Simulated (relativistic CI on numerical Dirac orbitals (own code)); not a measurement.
# Calculated levels, Hs LXXXIV

These numbers are calculated, not measured: Dirac-Coulomb-Breit CI, separate exchange-only KLI orbitals for each configuration, model QED, unscaled Slater integrals (own radial code, finite nucleus).

CI space (outside the closed core [Ne]): 3s2.3p6.3d7, 3s2.3p5.3d8, 3s2.3p4.3d9, 3s.3p6.3d8, 3p6.3d9, 3s.3p5.3d9, 3s2.3p6.3d6.4s, 3s2.3p6.3d6.4p, 3s2.3p4.3d8.4s, 3s2.3p6.3d6.4d, 3s2.3p5.3d7.4s, 3s2.3p6.3d6.4f, 3s2.3p4.3d8.4p, 3s2.3p6.3d5.4s2, 3s2.3p5.3d7.4p, 3s2.3p4.3d8.4d, 3s2.3p6.3d5.4s.4p, 3s.3p5.3d8.4s, 3s2.3p5.3d7.4d, 3s2.3p6.3d5.4s.4d, 3s2.3p6.3d6.5s, 3s2.3p6.3d5.4p2, 3s2.3p5.3d6.4s2, 3s2.3p5.3d7.4f, 3s2.3p6.3d6.5p, 3s.3p6.3d7.4s, 3s2.3p6.3d6.5d, 3s.3p5.3d8.4d, 3s2.3p6.3d6.5f, 3p6.3d8.4s, 3s.3p6.3d7.4p, 3s2.3p5.3d7.5s, 3p6.3d8.4p, 3p6.3d7.4s2. Levels of other configurations are missing.

The lowest level is 3s2.3p6.3d7 4F_9/2, with 51 % of that term; Hund's rules for 3s2.3p6.3d7 give 4F with J = 9/2, in agreement.

```tsv
No.	Configuration	Term	J	E (eV)	%	Next component (%)	jj configuration (%)
1	3s2.3p6.3d7	4F	9/2	0.00	51	41 2G	3d5/2^3 (100)
2	3s2.3p6.3d7	2P	3/2	23.25	49	30 2D	3d5/2^3 (100)
3	3s2.3p6.3d7	2D	5/2	37.16	54	21 4P	3d5/2^3 (100)
4	3s2.3p6.3d7	4F	7/2	407.20	79	19 2G	3d3/2^3 3d5/2^4 (100)
5	3s2.3p6.3d7	4F	9/2	415.06	42	38 2H	3d3/2^3 3d5/2^4 (100)
6	3s2.3p6.3d7	4P	3/2	425.15	38	33 2D	3d3/2^3 3d5/2^4 (100)
7	3s2.3p6.3d7	2H	11/2	427.28	100		3d3/2^3 3d5/2^4 (100)
8	3s2.3p6.3d7	4P	5/2	429.02	52	28 2D	3d3/2^3 3d5/2^4 (100)
9	3s2.3p6.3d7	2P	1/2	429.74	52	48 4P	3d3/2^3 3d5/2^4 (100)
10	3s2.3p6.3d7	2F	7/2	443.08	65	32 2G	3d3/2^3 3d5/2^4 (100)
11	3s2.3p6.3d7	2F	5/2	449.06	56	32 2D	3d3/2^3 3d5/2^4 (100)
12	3s2.3p6.3d7	2D	3/2	482.14	89	8 2P	3d3/2^3 3d5/2^4 (100)
13	3s2.3p6.3d7	4F	5/2	824.72	71	25 2D	3d3/2^2 3d5/2^5 (100)
14	3s2.3p6.3d7	4P	3/2	833.15	37	36 4F	3d3/2^2 3d5/2^5 (100)
15	3s2.3p6.3d7	2H	9/2	836.12	54	38 2G	3d3/2^2 3d5/2^5 (100)
16	3s2.3p6.3d7	2G	7/2	840.54	49	34 2F	3d3/2^2 3d5/2^5 (100)
17	3s2.3p6.3d7	4P	1/2	841.72	52	48 2P	3d3/2^2 3d5/2^5 (100)
18	3s2.3p6.3d7	2D	5/2	884.90	62	24 2F	3d3/2^2 3d5/2^5 (100)
19	3s2.3p5.3d8	4G°	11/2	981.89	84	16 2H°	3p3/2^3 3d5/2^4 (100)
20	3s2.3p5.3d8	2D°	5/2	1002.07	55	18 4P°	3p3/2^3 3d5/2^4 (100)
21	3s2.3p5.3d8	2F°	7/2	1004.39	52	40 4D°	3p3/2^3 3d5/2^4 (100)
22	3s2.3p5.3d8	4F°	9/2	1011.95	56	38 2G°	3p3/2^3 3d5/2^4 (100)
23	3s2.3p5.3d8	2P°	1/2	1034.12	57	27 2S°	3p3/2^3 3d5/2^4 (100)
24	3s2.3p5.3d8	2F°	7/2	1056.18	45	39 4D°	3p3/2^3 3d5/2^4 (100)
25	3s2.3p5.3d8	2P°	3/2	1059.77	61	13 4D°	3p3/2^3 3d5/2^4 (100)
26	3s2.3p5.3d8	2D°	5/2	1061.09	58	17 2F°	3p3/2^3 3d5/2^4 (100)
27	3s2.3p5.3d8	2P°	3/2	1077.06	46	28 2D°	3p3/2^3 3d5/2^4 (99)
28	3s2.3p6.3d7	2D	3/2	1253.51	48	31 4F	3d3/2 3d5/2^6 (100)
29	3s2.3p5.3d8	4G°	9/2	1400.39	63	23 2G°	3p3/2^3 3d3/2^3 3d5/2^5 (100)
30	3s2.3p5.3d8	4F°	7/2	1409.69	33	29 4D°	3p3/2^3 3d3/2^3 3d5/2^5 (100)
31	3s2.3p5.3d8	4P°	5/2	1429.47	41	25 2F°	3p3/2^3 3d3/2^3 3d5/2^5 (100)
32	3s2.3p5.3d8	2D°	3/2	1430.33	43	41 4D°	3p3/2^3 3d3/2^3 3d5/2^5 (100)
33	3s2.3p5.3d8	2H°	11/2	1430.36	84	16 4G°	3p3/2^3 3d3/2^3 3d5/2^5 (100)
34	3s2.3p5.3d8	4D°	5/2	1430.96	50	23 2F°	3p3/2^3 3d3/2^3 3d5/2^5 (100)
35	3s2.3p5.3d8	2S°	1/2	1431.92	37	23 4P°	3p3/2^3 3d3/2^3 3d5/2^5 (100)
36	3s2.3p5.3d8	2G°	7/2	1439.43	47	36 2F°	3p3/2^3 3d3/2^3 3d5/2^5 (100)
37	3s2.3p5.3d8	2D°	5/2	1456.06	36	33 4D°	3p3/2^3 3d3/2^3 3d5/2^5 (99)
38	3s2.3p5.3d8	2G°	7/2	1459.69	37	25 4F°	3p3/2^3 3d3/2^3 3d5/2^5 (99)
39	3s2.3p5.3d8	4S°	3/2	1464.62	38	27 2P°	3p3/2^3 3d3/2^3 3d5/2^5 (100)
40	3s2.3p5.3d8	2G°	9/2	1464.74	66	19 2H°	3p3/2^3 3d3/2^3 3d5/2^5 (100)
41	3s2.3p5.3d8	2D°	3/2	1480.97	55	17 4P°	3p3/2^3 3d3/2^3 3d5/2^5 (99)
42	3s2.3p5.3d8	2F°	5/2	1486.90	74	18 2D°	3p3/2^3 3d3/2^3 3d5/2^5 (100)
43	3s2.3p5.3d8	2P°	1/2	1490.82	67	24 4D°	3p3/2^3 3d3/2^3 3d5/2^5 (100)
44	3s2.3p5.3d8	4D°	3/2	1841.78	29	27 4F°	3p3/2^3 3d3/2^2 3d5/2^6 (100)
45	3s2.3p5.3d8	2G°	7/2	1853.58	37	29 2F°	3p3/2^3 3d3/2^2 3d5/2^6 (100)
```

Energies count from the lowest computed level; ° marks odd parity. Filled j subshells are mostly left out of the jj labels.

The mean weight of the leading LS term, summed over parents, in these 45 levels is 54 %, and that of the leading jj configuration (from the same eigenvectors) 100 %, so jj coupling describes them better and the LS labels are nominal.

At this charge energies of transitions that change n are usually good to better than 1 %, and those within a shell (Δn = 0) to a few per cent.

LS names give the leading component of a level, which can be under half, so a name can repeat, a term be missing and a line seem to break the LS rules.

The run behind this took 18 s (wall time) on one thread (processor not recorded).
